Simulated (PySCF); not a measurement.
Finite-field polarisability of Cl⁺ (chlorine, charge +1)

[Ne] 3s2 3p4, high-spin 3P determinant. Calculation: PySCF 2.14, in aug-cc-pwCVDZ (6s5p3d, 36 functions); no relativity, point nucleus. Frozen: [Ne]. Energy changes in a uniform field (μhartree):

```tsv
axis	F (au)	HF	MP2	CCSD	CCSD(T)
x	0.0049	-100.714	-99.213	-98.820	-98.961
x	0.0098	-402.881	-396.881	-395.308	-395.874
y	0.0048	-101.258	-101.693	-102.343	-102.529
y	0.0096	-405.100	-406.847	-409.449	-410.195
```

By symmetry the remaining axis equals x.

(1) Derive α along x at CCSD(T) from the two fields.

(2) And the mean polarisability at each level?

A double-zeta set is small for polarisabilities.

Results:

(1) With ΔE = −αF²/2 − γF⁴/24, α = −(16 ΔE(F) − ΔE(2F))/(6F²) = 8.243 bohr³.

(2) The components xx, yy, zz at CCSD(T) are 8.243, 8.899, 8.243, the third axis being equal by symmetry to one of the two computed. Means: HF 8.523, MP2 8.452, CCSD 8.449, CCSD(T) 8.462 bohr³.
